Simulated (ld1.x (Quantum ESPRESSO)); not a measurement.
# Logarithmic derivatives: potassium (K), PAW

K, PAW, made with ld1.x (Quantum ESPRESSO) 7.5 (LDA (PZ), non-relativistic). Core [Ne], reference 3s2 3p6 4s0.75 4p0.25. Waves: 3s (bound): rcut 2.15, rcutus 2.45 bohr; 4s (bound): rcut 2.15, rcutus 2.45 bohr; 3p (bound): rcut 2.00, rcutus 2.30 bohr; 4p (bound): rcut 2.00, rcutus 2.30 bohr; 3d channel at 0.3 Ry: rcut 1.75, rcutus 2.40 bohr; 3d channel at 1.9 Ry: rcut 1.75, rcutus 2.40 bohr. Local part: all-electron potential smoothed inside 1.75 bohr (lloc = -1). Core correction: Bessel-smoothed model core inside 2.25 bohr. Augmentation charge: BG, radius 1.35 bohr.

The phase is arctan(r·u′/u) with u = r·R(r), unwrapped; energies in Ry, scanned from -5 to 5 Ry. A pole is an energy at which the radial function vanishes at the test radius. The pseudo phase is shifted by a multiple of π to meet the all-electron one at the reference energy, and phase errors are pseudo minus all-electron; the curves can meet again beyond the range given. Levels narrower than the energy grid can be missing from the lists of poles.

| channel | radius (bohr) | reference energy (Ry) | poles, all-electron | poles, pseudo | unbroken range about the reference energy with phases within 0.05 rad | phase error 1 Ry above the reference energy (rad) |
| --- | --- | --- | --- | --- | --- | --- |
| s | 2.65 | -0.19 | -2.47, 3.71 | -2.47, 3.85 | the whole range | +0.005 |
| p | 2.65 | -0.07 | -1.19, 4.51 | -1.16 | -1.5 to 0.0 | +0.510 |
| d | 2.65 | 0.30 | 0.81 | 0.81, 4.78 | below 2.6 | -0.001 |

The ghost test of this file was not conclusive. Its overlap operator is not positive definite in a basis up to 400 Ry (lowest eigenvalue s -0.04, p -528.24), so the file is unfit for use: the generalised eigenproblem breaks down once the basis is large enough, and its test numbers describe a broken file.

Phases in the s channel:

```csv
E (Ry),all-electron,pseudo
-5.00,1.379,1.379
-4.48,1.363,1.363
-3.96,1.339,1.339
-3.44,1.296,1.296
-2.92,1.121,1.121
-2.40,-1.631,-1.631
-1.88,-1.780,-1.780
-1.36,-1.851,-1.851
-0.84,-1.934,-1.934
-0.32,-2.072,-2.072
0.20,-2.384,-2.383
0.72,-3.228,-3.224
1.24,-4.091,-4.085
1.76,-4.411,-4.405
2.28,-4.550,-4.544
2.80,-4.628,-4.622
3.32,-4.681,-4.673
3.84,-4.722,-4.712
4.36,-4.758,-4.745
4.88,-4.793,-4.774
```

Cost: the calculation behind this took 1.1 s of wall time on one thread (processor not recorded).
